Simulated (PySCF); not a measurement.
Removing the step error of a finite difference

System: H3Cl3GeSi, singlet, at a GFN2-xTB geometry, atoms displaced at random by about 0.08 Å a coordinate. Level: PBE0/STO-3G, gradient (PySCF). Sums are taken with unrounded values, so a last digit can differ.

Central differences of the energy along y of atom 1 gave a gradient component of 0.013470 Eh/bohr at step 0.05 and 0.011004 Eh/bohr at step 0.2 (atomic units).

Q: Extrapolate to zero step.

A: The leading error of a symmetric difference goes as h², so A(h) = A0 + c h². Then c = (0.011004 - (0.013470))/(0.2² - 0.05²) = -0.0658 (atomic units) and A0 = 0.013470 - c × 0.05² = 0.013634 Eh/bohr. The analytic value from the same program and level (with grid response) is 0.013633 Eh/bohr: the smaller step missed it by -0.000163, the extrapolation by 0.000001.
